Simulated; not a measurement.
Basis sets compared for Al(NHMe2)H3 (C2H10AlN). Charge 0, multiplicity 1. Geometry r2SCAN-D4/def2-SVP. The program on 4 threads of Arm Neoverse V2 on a shared host; times are rough, and most runs start from earlier orbitals.

Cartesian coordinates in Å:
```
Al -1.150 -0.004 1.425
N -0.098 -0.285 -0.327
C 1.263 -0.788 -0.068
C -0.090 0.939 -1.150
H -0.618 -1.009 -0.834
H 1.203 -1.719 0.512
H 1.805 -0.042 0.531
H 1.815 -0.968 -1.007
H 0.432 0.781 -2.109
H -1.125 1.258 -1.338
H 0.420 1.735 -0.589
H -1.026 -1.476 2.061
H -2.579 0.416 0.816
H -0.252 1.162 2.076
```

Binding counts from free atoms (Al doublet, N quartet, C triplet, H doublet) in the same basis, without a counterpoise term.

| level | functions | energy (Eh) | HOMO (eV) | LUMO (eV) | binding per atom (eV) | wall time |
| --- | --- | --- | --- | --- | --- | --- |
| PBE-D4/def2-SVP | 110 | -378.8998 | -6.02 | -0.33 | 3.50 | 0.85 s |
| PBE0-D4/def2-SVP | 110 | -378.9543 | -7.30 | 0.52 | 3.47 | 1 s |

(1) Estimate the rows for PBE-D4/def2-TZVP (with forces), PBE0-D4/def2-TZVP.

Results:

(1) 
| level | functions | energy (Eh) | HOMO (eV) | LUMO (eV) | binding per atom (eV) | wall time |
| --- | --- | --- | --- | --- | --- | --- |
| PBE-D4/def2-TZVP (with forces) | 190 | -379.1373 | -6.10 | -0.70 | 3.48 | 1.7 s |
| PBE0-D4/def2-TZVP | 190 | -379.1861 | -7.35 | 0.12 | 3.44 | 1.8 s |
